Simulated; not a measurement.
Excited configurations of the seaborgium ion Sg2+: one electron is placed in a higher orbital outside [Rn] 5f14 6d3. The ground configuration is [Rn] 5f14 6d3 7s1. Calculated with a radial shooting solver on a logarithmic mesh with Libxc functionals: non-relativistic Kohn-Sham, PBE, spin-polarised, spherical densities, point nucleus; open shells are filled with parallel spins first (spin-orbit coupling, left out, can overturn this in heavy ions); relativity is left out, which matters for an element this heavy. Excitation = E - E(ground); binding = E(ion) - E, where the ion is the core of charge +3; n* = 3/sqrt(2 binding) in atomic units, and the quantum defect is n - n*.

outer orbital	excitation (eV)	binding (eV)	quantum defect	eigenvalue (eV)
6f	12.421	8.672	2.242	-6.646
7p	4.574	16.519	4.277	-13.772
7d	10.574	10.519	3.588	-8.737
7f	15.268	5.825	2.415	-4.826

The Delta-SCF ionisation energy is 21.093 eV (NIST Atomic Spectra Database: 25.8 eV, semi-empirical). Self-interaction in the functional shifts the binding energies and quantum defects, so they are the method's values and not measured ones. Relativity is left out here, which matters for elements this heavy. Open shells are spherical and high-spin; term and fine-structure splittings are not resolved.

Timing: 6 timed runs behind this took 0.36 to 0.43 s of wall time each (median 0.39 s), on one thread (processor not recorded).
